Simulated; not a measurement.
The numbers below are computed, except where a source is named.
Kinetic energies: the exact non-interacting value of the Kohn-Sham orbitals and orbital-free approximations, in hartree. Species: In31+ [Ar]; Tl+ [Hg]; Mg [Ne] 3s2; Lu2+ [Xe] 4f14 6s1. Level of theory: non-relativistic Kohn-Sham, exchange-only LDA, spin-polarised, spherical densities, point nucleus (a radial shooting solver on a logarithmic mesh with Libxc functionals). Every spin shell is full or empty, so the densities are truly spherical. Functionals are evaluated on that one density, not self-consistently.

functional        In31+      Tl+       Mg     Lu2+
exact           5037.64  18948.3  198.249  13840.3
Thomas-Fermi     4699.1    18077   182.47    13167
von Weizsacker   2452.3   6676.2   131.11   5104.5
TF + vW          7151.4    24753   313.58    18272
TF + vW/9        4971.6    18819   197.04    13734
TF + vW/5        5189.6    19412   208.69    14188
APBEK            5012.6    18956   198.59    13838
Perdew 92        4972.1    18820   197.07    13735
Thakkar          4985.6    18799   198.09    13728
Pearson          4948.4    18790   194.24    13711
PG1              5938.6    21284   253.17    15631
DePristo-Kress   5005.6    18910   197.94    13805
Ernzerhof        4994.3    18858   198.53    13765

Timing: 4 timed runs behind this took 0.19 to 0.47 s of wall time each, on one thread (processor not recorded).
